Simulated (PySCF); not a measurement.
Cs, doublet (core potentials on Cs).

Here is a job for PySCF.
```python
from pyscf import gto, scf, dft

mol = gto.Mole()
mol.atom = '''
    Cs    0.000000    0.000000    0.000000
'''
mol.basis = 'def2-tzvp'
mol.ecp = {'Cs': 'def2-tzvp'}
mol.charge = 0
mol.spin = 1
mol.verbose = 4
mol.build()

mf = dft.UKS(mol)
mf.xc = 'b3lyp'
mf.grids.atom_grid = (99, 590)
mf.grids.prune = None
mf.kernel()
```

Q: What does this run give for the <S^2>, number of basis functions, total energy?

A: 
| Item | Value |
|---|---|
| <S^2> | 0.750 |
| number of basis functions | 29 |
| total energy | -20.1496 hartree |

These values belong to the state on which the SCF converged, which isn't shown to be the lowest.
